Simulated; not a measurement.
## What each rung costs, and what it gives

Saddle point of CH₆BF₂N, closed shell (BNH₂F₂ ([NH2][B]([F])[F]) + CH₄ → CH₃BF₂ ([CH3][B]([F])[F]) + NH₃ (still joined by a long B–N bond); bonds formed: B1–C6, N2–H5; bonds broken: H5–C6; bonds weakened to dative contacts: B1–N2), PBE0-D4/def2-TZVP structure:

```xyz
11
angstrom
B -0.2930 0.3862 -0.6089
N 1.2583 0.2665 -0.6169
F -0.8845 -0.3279 -1.6000
F -0.7259 1.6580 -0.4167
H 0.5664 -0.2738 0.3817
C -0.6675 -0.5177 0.9593
H 1.7781 1.1193 -0.4723
H 1.6627 -0.3197 -1.3320
H -1.7265 -0.3279 0.7760
H -0.5436 -1.6021 1.0080
H -0.4247 -0.0609 1.9215
```

Barriers are electronic and count from the start structure reached by relaxing down the imaginary mode.

Computed with an electronic-structure code (basis: as named in each row); correlated methods freeze the cores. B3LYP uses VWN-RPA correlation. Extrapolation: Hartree–Fock as exp(−7.88 √X), correlation as X^−2.97.

Times are rough, for one single point on 4 threads of a shared host (Arm Neoverse V2).

The estimate by CCSD(T) at an estimated basis limit (MP2 extrapolated from triple and quadruple zeta, plus CCSD(T) − MP2 in triple zeta) is 2.502 eV.

```csv
method,basis,time (s),barrier (eV),method less estimate
HF,STO-3G,under 1,4.074,1.572
PBE-D4,STO-3G,under 1,2.815,0.312
SPW92,def2-SVP,under 1,1.478,-1.025
B3LYP-D4,6-31G,under 1,2.506,0.004
PBE-D4,def2-SVP,under 1,1.941,-0.561
PBE0-D4,def2-SVP,under 1,2.109,-0.394
SPW92,def2-TZVPP,under 1,1.688,-0.814
PBE-D4,def2-TZVPP,2,2.134,-0.368
BLYP-D4,def2-TZVPP,2,2.463,-0.039
B3LYP-D4,def2-TZVPP,2,2.545,0.043
BHLYP-D4,def2-TZVPP,2,2.729,0.227
PBE0-D4,def2-TZVPP,2,2.272,-0.230
CAM-B3LYP-D4,def2-TZVPP,2,2.532,0.029
wB97M-V,def2-SVP,3,2.213,-0.290
r2SCAN-D4,def2-TZVPP,3,2.272,-0.230
r2SCAN0-D4,def2-TZVPP,3,2.362,-0.140
B2PLYP,def2-TZVPP,4,2.574,0.072
PBE-QIDH,def2-TZVPP,4,2.386,-0.117
RPA on PBE,def2-TZVPP,4,2.504,0.002
CCSD(T),def2-SVP,5,2.553,0.050
wB97X-V,def2-TZVPP,6,2.442,-0.060
wB97M-V,def2-TZVPP,6,2.428,-0.074
B97M-V,def2-TZVPP,8,2.492,-0.011
MP2,def2-QZVPP,17,2.431,-0.072
CCSD(T),def2-TZVPP,140,2.505,0.003
```

All methods are single points on the PBE0-D4 structures.

T1 diagnostic: at most 0.011.

Labels in which every atom is bracketed show which atoms are joined, not bond orders.
